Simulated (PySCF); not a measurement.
C3H9NSi2, SMILES [SiH2]1[SiH2]CN=C1C. Atoms are numbered in the order given.

```xyz
15

C      2.6119    -0.5372     0.0116
C      1.1244    -0.3758    -0.0852
N      0.4435    -1.2478    -0.7166
C     -0.9943    -1.1555    -0.8509
Si    -1.8106     0.3802     0.0002
Si     0.2510     1.1395     0.7389
H      2.9282    -0.5913     1.0664
H      2.9284    -1.4505    -0.5117
H      3.1258     0.3335    -0.4280
H     -1.4338    -2.0888    -0.4576
H     -1.2372    -1.1685    -1.9278
H     -2.7716    -0.0114     1.0753
H     -2.5079     1.2676    -0.9792
H      0.4894     1.1545     2.2153
H      0.7564     2.4239     0.1631
```
Charge 0, spin multiplicity 1.

Geometry optimised at PBE0-D3(BJ)/def2-SVP. This is a generated structure with no PubChem entry under its InChIKey; it may be hypothetical. One conformer was computed; it need not be the lowest.

The numbers are results of HF/def2-TZVP run with PySCF, not measurements.

ESP charges are fitted to the potential on shells at 1.4 to 2.0 van der Waals radii. Atomic charges (e):

| atom | meta-Löwdin | IAO | ESP fit | Löwdin |
|---|---|---|---|---|
| C1 | -0.29 | -0.37 | -0.61 | -0.27 |
| C2 | -0.04 | -0.07 | 0.58 | -0.36 |
| N3 | -0.28 | -0.31 | -0.63 | 0.08 |
| C4 | -0.30 | -0.39 | 0.05 | -0.41 |
| Si5 | 0.46 | 0.57 | 0.17 | 0.25 |
| Si6 | 0.42 | 0.52 | 0.19 | 0.27 |
| H7 | 0.10 | 0.13 | 0.15 | 0.12 |
| H8 | 0.11 | 0.14 | 0.16 | 0.12 |
| H9 | 0.10 | 0.13 | 0.15 | 0.12 |
| H10 | 0.11 | 0.14 | 0.07 | 0.13 |
| H11 | 0.11 | 0.14 | 0.07 | 0.13 |
| H12 | -0.12 | -0.16 | -0.08 | -0.05 |
| H13 | -0.12 | -0.16 | -0.08 | -0.05 |
| H14 | -0.12 | -0.15 | -0.09 | -0.04 |
| H15 | -0.12 | -0.15 | -0.09 | -0.04 |

Computed Mayer and Wiberg (Löwdin basis) orders of the bonds:
| bond | Mayer | Wiberg |
|---|---|---|
| C1–C2 | 0.94 | 1.28 |
| C2–N3 | 1.93 | 2.20 |
| N3–C4 | 0.91 | 1.35 |
| C4–Si5 | 0.94 | 1.08 |
| C2–Si6 | 0.94 | 0.98 |
| Si5–Si6 | 0.99 | 1.06 |
| C1–H7 | 0.98 | 0.90 |
| C1–H8 | 0.98 | 0.90 |
| C1–H9 | 0.98 | 0.90 |
| C4–H10 | 0.96 | 0.87 |
| C4–H11 | 0.96 | 0.87 |
| Si5–H12 | 0.97 | 0.94 |
| Si5–H13 | 0.97 | 0.94 |
| Si6–H14 | 0.96 | 0.94 |
| Si6–H15 | 0.96 | 0.94 |
